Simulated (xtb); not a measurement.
CH₃Si, charge +1, singlet, at a GFN2-xTB geometry (a state made from the parent by changing its charge), atoms displaced at random by about 0.1 Å a coordinate. Base run: GFN2-xTB in xtb.

xtb was given this input:
```
$ xtb mol.xyz --gfn 2 --chrg 1 --opt --json

# file mol.xyz
5

C     -1.01634284     0.00339470    -0.06466585
Si     0.74354956    -0.07839386     0.04913306
H     -1.49811683    -0.55260342    -0.80092227
H     -1.43488854     1.02168614    -0.15131379
H     -1.63515183    -0.41875353     0.89316619
```

Variants of this job, named by their change:

```json
[
 {"change": "base", "ΔE vs base (kJ/mol)": "0.00", "optimiser steps": "7"},
 {"change": "opt level = loose", "ΔE vs base (kJ/mol)": "0.02", "optimiser steps": "5"},
 {"change": "opt level = sloppy", "ΔE vs base (kJ/mol)": "0.02", "optimiser steps": "5"},
 {"change": "engine = inertial", "ΔE vs base (kJ/mol)": "0.03", "optimiser steps": "-"},
 {"change": "alpb = benzene", "ΔE vs base (kJ/mol)": "[?]", "optimiser steps": "7"},
 {"change": "opt level = tight", "ΔE vs base (kJ/mol)": "0.00", "optimiser steps": "8"},
 {"change": "opt level = lax", "ΔE vs base (kJ/mol)": "0.01", "optimiser steps": "6"},
 {"change": "engine = lbfgs", "ΔE vs base (kJ/mol)": "0.00", "optimiser steps": "-"},
 {"change": "opt level = crude", "ΔE vs base (kJ/mol)": "0.11", "optimiser steps": "4"},
 {"change": "opt level = vtight", "ΔE vs base (kJ/mol)": "0.00", "optimiser steps": "9"}
]
```

Q: Complete the blanks.

A: 
- alpb = benzene, ΔE vs base (kJ/mol): -179.8
